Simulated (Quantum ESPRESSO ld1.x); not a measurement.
The radon ion Rn72+, 14 electrons, occupied as [Ne] 3s2 3p2. All-electron calculation, Dirac Kohn-Sham, LDA (Slater exchange, Perdew-Zunger correlation), spin-unpolarised, spherical densities, point nucleus; open shells fill j = l - 1/2 first. Program: ld1.x of Quantum ESPRESSO 7.5.

Radial electron density D(r) = 4 pi r^2 rho(r):

```
   r/bohr * D(r) (the largest magnitude, 140, reaches the edge; | marks zero)
  0.00132 |        *
 0.001476 |          *
 0.001664 |            *
 0.001862 |             *
 0.002099 |                *
 0.002348 |                  *
 0.002647 |                     *
 0.002961 |                        *
 0.003338 |                           *
 0.003734 |                              *
  0.00421 |                                 *
 0.004709 |                                    *
 0.005309 |                                        *
 0.005938 |                                           *
 0.006695 |                                             *
 0.007549 |                                               *
 0.008444 |                                                *
  0.00952 |                                                 *
  0.01065 |                                                 *
  0.01201 |                                                *
  0.01343 |                                              *
  0.01514 |                                            *
  0.01694 |                                          *
  0.01909 |                                         *
  0.02136 |                                        *
  0.02408 |                                         *
  0.02693 |                                           *
  0.03037 |                                              *
  0.03397 |                                                 *
   0.0383 |                                                    *
  0.04284 |                                                      *
   0.0483 |                                                     *
  0.05402 |                                                  *
  0.06091 |                                            *
  0.06813 |                                     *
  0.07682 |                             *
  0.08661 |                      *
  0.09687 |                  *
   0.1092 |                *
   0.1222 |               *
   0.1377 |              *
   0.1541 |            *
   0.1737 |         *
   0.1943 |      *
   0.2191 |   *
    0.245 | *
   0.2763 |*
    0.309 *
   0.3484 *
   0.3897 *
   0.4394 *
   0.4915 *
```

D(r) has 2 maxima, at r = 0.00975, 0.0442 bohr, and minima at 0.0214 bohr, inside which lie 2.16 electrons.

The run behind this took 0.58 s on one thread (processor not recorded).
